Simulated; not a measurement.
Isolated molecules relaxed with PBE0-D4/def2-TZVP; ΔE leaves out vibrations. CCSD(T)/CBS adds triple-zeta CCSD(T) − MP2 to the extrapolated MP2 energy (def2 sets, frozen cores). DFT in def2-TZVPP. B3LYP here is the variant with VWN-RPA as its local correlation; programs differ in this. def2 core potentials past Kr. For Ga, Te outer-core shells are correlated without core-valence functions, which leaves a few kJ/mol of doubt a bond. Scalar relativity is left out up to krypton. One conformer a species, not always the lowest. Close contacts that the SMILES don't draw, and that count in the energies: Ga···O 2.21 Å in `OB[NH][GaH2]`.

Consider the ligand exchange at a B–N bond: `OB[NH][GaH2]` + H₂Te → `OB[TeH]` + `[NH2][GaH2]`.

`OB[NH][GaH2]`:

Cartesian coordinates in Å:
```
O -0.796 -0.035 -0.936
B 0.034 1.039 -0.517
N 0.752 0.609 0.575
Ga 0.087 -1.181 0.739
H -1.377 0.067 -1.688
H 0.021 2.086 -1.095
H 1.421 1.155 1.084
H -1.078 -1.419 1.758
H 0.935 -2.321 0.079
```

H₂Te:

Cartesian coordinates in Å:
```
Te 0.082 0.603 0.484
H 0.174 0.404 -1.157
H -0.256 -1.007 0.673
```

`OB[TeH]`:

```xyz
6

O    -0.204   -1.390    0.791
B    -0.228   -0.400   -0.123
Te    0.728    1.524    0.179
H     0.266   -1.205    1.607
H    -0.804   -0.596   -1.149
H     0.243    2.067   -1.305
```

`[NH2][GaH2]`:

Z-matrix (Å, degrees):
```
N
Ga 1 1.813
H 1 1.006 2 124.1
H 1 1.006 2 124.0 3 -180.0
H 2 1.561 1 116.7 3 -180.0
H 2 1.561 1 116.7 3 0.0
```

CCSD(T)/CBS gives +48.7 kJ/mol.

(1) Another level gave +50.5 kJ/mol. Which?
A. B97M-V/def2-TZVPP
B. B3LYP-D4/def2-TZVPP
C. BLYP/def2-TZVPP
D. BLYP-D4/def2-TZVPP

Largest T1 diagnostic among the species: 0.014.

Answers

(1) B. B3LYP-D4 50.5, BLYP-D4 43.1, B97M-V 57.6, BLYP 38.7 kJ/mol.

From PBE to PBE0 (25 % exact exchange), in def2-TZVPP and without D4, ΔE moves by +9.1 kJ/mol. Leaving LDA and LC-ωPBE aside and taking each functional with its dispersion term where it has one, the values, not all of them listed here, spread over 21.4 kJ/mol, from revPBE-D4 to BHLYP-D4. LDA lies +18.4 kJ/mol from PBE without D4.

CCSD(T)/CBS has its own doubt, a few kJ/mol and more with outer-core shells, so smaller differences from it don't rank the levels.

Wall-clock times of runs on species here (3 to 9 atoms): revPBE-D4/def2-TZVPP single point (4 runs), 0.3 to 8.1 s each; PBE-D4/def2-TZVPP single point (4 runs), 0.3 to 12 s each; PBE0-D4/def2-TZVPP single point (4 runs), 0.25 to 6.5 s each; B3LYP-D4/def2-TZVPP single point (4 runs), 0.35 to 8 s each; PBE0-D4/def2-TZVP relaxation (4 runs), 1.4 to 80 s each; PBE0-D4/def2-TZVP vibrational analysis (4 runs), 1.5 s to 2.4 min each. They ran on 2 to 4 threads of various AMD EPYC, Arm Neoverse and Intel Xeon processors (where recorded). Some hosts were shared, so the times are rough. The program was a development build.
